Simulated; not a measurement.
The numbers below are computed, except where a source is named.
Task: Pu54+, configuration [Kr] 4d2 5s2 (not the ground configuration). Code: a radial shooting solver on a logarithmic mesh with Libxc functionals. Model: scalar-relativistic Kohn-Sham, LDA (Slater exchange, Perdew-Wang correlation), spin-unpolarised, spherical densities, finite nucleus; Fermi nuclear charge, rms radius 5.8948 fm. Some entries of the table are withheld. Estimate them.

| orbital | occ. | eigenvalue (Ry) | <r^2> (bohr^2) | r(max) (bohr) |
|---|---|---|---|---|
| 1s | 2 | -9191.354 | 0.0002467 | 0.007825 |
| 2s | 2 | -1910.079 | 0.003668 | 0.04675 |
| 2p | 6 | -1614.881 | 0.003311 | 0.04016 |
| 3s | 2 | (1) | 0.02299 | 0.1318 |
| 3p | 6 | -558.4461 | 0.02459 | 0.1347 |
| 3d | 10 | -491.2991 | 0.02028 | 0.1098 |
| 4s | 2 | -296.5677 | 0.09124 | 0.2802 |
| 4p | 6 | -266.4113 | 0.1013 | 0.2951 |
| 4d | 2 | -239.7786 | (2) | 0.2894 |
| 4f | 0 | -216.6971 | 0.08275 | 0.2362 |
| 5s | 2 | -169.3969 | 0.2654 | 0.5017 |
| 5p | 0 | -155.6992 | 0.2945 | (3) |
| 6s | 0 | (4) | 0.6193 | 0.7948 |

Result: 
(1) 3s eigenvalue (Ry): -640.6856
(2) 4d <r^2> (bohr^2): 0.1006
(3) 5p r(max) (bohr): 0.5301
(4) 6s eigenvalue (Ry): -109.5743

The run behind this took 0.1 s on one thread (processor not recorded).
